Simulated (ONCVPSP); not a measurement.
**What the settings do to the ONCV potential of Th (Z = 90)**

Base potential:

Th, optimised norm-conserving Vanderbilt (ONCV), made with ONCVPSP 4.0.1 (PBE, scalar-relativistic). Core [Xe] 4f14 5d10, reference 6s2 6p6 6d2 7s0.5 (charge +1.5). Waves: 6s+7s: rc 2.40 bohr, ncon 4, nbas 8, qcut 5.7 1/bohr, 2 projectors; 6p: rc 2.00 bohr, ncon 4, nbas 8, qcut 4 1/bohr, 2 projectors, debl 3.3 Ha; 6d: rc 3.20 bohr, ncon 3, nbas 8, qcut 5.6 1/bohr, 1 projector; f scattering state at 0.08 Ha: rc 3.00 bohr, ncon 4, nbas 8, qcut 3.6 1/bohr, 2 projectors, debl 2.9 Ha. Local part: polynomial inside 1.65 bohr (lpopt 2, dvloc0 0 Ha). Core correction: Teter function, fcfact 6, rcfact 1.65.

In the f channel the program set the typed energies aside and used -0.482, 2.418 Ha.

All-electron outer shells of the reference configuration (PBE, scalar-relativistic, ld1.x):

```csv
shell,level (eV),outermost node (bohr),outermost maximum (bohr)
6s,-55.25,0.81,1.42
6p,-32.65,0.92,1.67
7s,-12.17,1.81,3.32
6d,-11.70,1.12,2.34
```

Cutoffs, loose and tight: the cutoffs (Ha) at which the residual kinetic energy of the hardest occupied pseudo-wave falls to 1 and 0.1 mHa per electron. They do not see the model core or the augmentation charge, which bear on the density cutoff. Test errors are all-electron minus pseudo excitation energies from the reference, over the configurations 6s2 6p6 6d2 7s2; 6s2 6p6 6d2 7s1; 6s2 6p6 6d2 7s0; 6s2 6p6 6d0 7s0. A dash means not determined; rows that change the core or the reference have their own tests.

```csv
change,outcome,"cutoff, loose","cutoff, tight",bound ghosts,GHOST(+) flags above zero,largest test error (meV)
base,"generated, projector energies reset by the program",28 Ha,50 Ha,none,"s, p",-291
"p: rc 1.46; local potential polynomial inside 1.46 bohr (lpopt 2, dvloc0 0 Ha)","generated, projector energies reset by the program",84 Ha,102 Ha,none,"s, p",-291
"core correction Teter function, fcfact 5.5, rcfact 1.65","generated, projector energies reset by the program",28 Ha,50 Ha,none,"s, p",-272
f: nbas 7,"generated, projector energies reset by the program",28 Ha,50 Ha,none,"s, p",-291
"local potential polynomial inside 1.90 bohr (lpopt 5, dvloc0 3 Ha)","generated, projector energies reset by the program",28 Ha,50 Ha,none,s,-291
```

Cost: 5 timed runs behind this needed 6.2 to 6.4 s of wall time each (median 6.2 s), on one thread (processor not recorded).
